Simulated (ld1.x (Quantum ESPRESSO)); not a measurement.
# Pseudopotential generation for Tc: TM, LDA (PZ), scalar-relativistic.

* Element: Tc
* Generator: ld1.x (Quantum ESPRESSO) 7.5
* Type: norm-conserving Troullier–Martins (Kleinman–Bylander form)
* Functional: LDA (PZ)
* Relativity: scalar-relativistic
* Frozen core: [Kr]
* Valence charge: 7
* Reference configuration: 4d5 5s2 5p0
* Partial waves: 5s (bound): rc 2.85 bohr; 5p (bound, empty): rc 3.50 bohr; 4d (bound): rc 2.10 bohr
* Local potential: all-electron potential smoothed inside 2.00 bohr (lloc = -1)
* Core correction: Bessel-smoothed model core inside 1.65 bohr

All-electron outer shells of the reference configuration (LDA (PZ), scalar-relativistic, ld1.x):

```
shell  level (eV)  outermost node (bohr)  outermost maximum (bohr)
   4s      -73.39                   0.50                      0.95
   4p      -45.40                   0.51                      1.03
   4d       -6.81                   0.50                      1.27
   5s       -5.27                   1.28                      2.72
   5p       -1.53                   1.45                      3.63
```

(1) Estimate the cutoffs (Ry, on a coarse ladder) from which the occupation-weighted sum of valence levels, in a spherical-Bessel basis at the reference potential, stays within 10 and 1 mRy of its value at 400 Ry.

(2) What does a ghost test show?

(3) Which valence shell sets the plane-wave cutoff?

(4) Tests: 4d5 5s1 5p0; 4d5 5s0 5p0; 4d4 5s0 5p0; 4d4 5s2 5p0; 4d6 5s0 5p0; 4d6 5s1 5p0; 4d5.5 5s1.5 5p0. Which has the largest error in its energy relative to the reference configuration, and how large is it?

## Answers

(1) 40 Ry and 50 Ry.

(2) Ghost state, extra bound levels that the all-electron valence spectrum of the same l lacks: s at -33.1 eV. A true bound ghost makes a file unfit for plane-wave use. The logarithmic derivative shows an extra or strongly shifted pseudo pole above the reference energy (p near 0.50 Ry).

(3) 4d: its level needs 40 Ry to come within 1 mRy, against 15 Ry for 5s.

(4) 4d6 5s0 5p0, with -136 meV (all-electron minus pseudo) on +6.55 eV.

Time and hardware: the calculation behind this took 2 s of wall time on one thread (processor not recorded).
